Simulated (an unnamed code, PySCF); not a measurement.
Ga(F)2(OH)(SH2) (F₂GaH₃OS), SMILES S.[F][Ga]([F])[OH] (of its parts, which are bonded in the computed structure), neutral, multiplicity 1.

Geometry: PBE0-D3(BJ)/def2-SVP. One conformer was computed; it need not be the lowest.

Vertical ionisation energy (IE) and electron affinity (EA) in eV. Rows of orbital energies are one-electron estimates. Where ΔSCF, EOM or ADC give a negative EA the extra electron is unbound and the value depends on the basis.

| level | IE | EA |
|---|---|---|
| −ε(HOMO), −ε(LUMO), r2SCAN/def2-TZVP (PySCF) | … | … |
| −ε(HOMO), −ε(LUMO), PBE/def2-TZVP (PySCF) | 7.16 | 1.82 |
| ΔSCF, CAM-B3LYP/def2-SVPD (unnamed code), final states of multiplicity 2 and 2 | 11.52 | -0.29 |
| ΔSCF, PBE/def2-SVPD (unnamed code), final states of multiplicity 2 and 2 | 10.73 | -0.03 |

Problem. Fill in the missing entries. (Estimate from the structure and the level; the computed values follow.)

Solution. 
- −ε(HOMO), −ε(LUMO), r2SCAN/def2-TZVP (PySCF), IE: 7.54
- −ε(HOMO), −ε(LUMO), r2SCAN/def2-TZVP (PySCF), EA: 1.57

Problem. What vertical singlet–triplet gap does ΔSCF give with CAM-B3LYP/def2-SVPD (unnamed code) and with PBE/def2-SVPD (unnamed code)? (The exact figures need the calculation; the answer reports its results.)

Solution. 6.62 and 5.82 eV (triplet above singlet where positive).
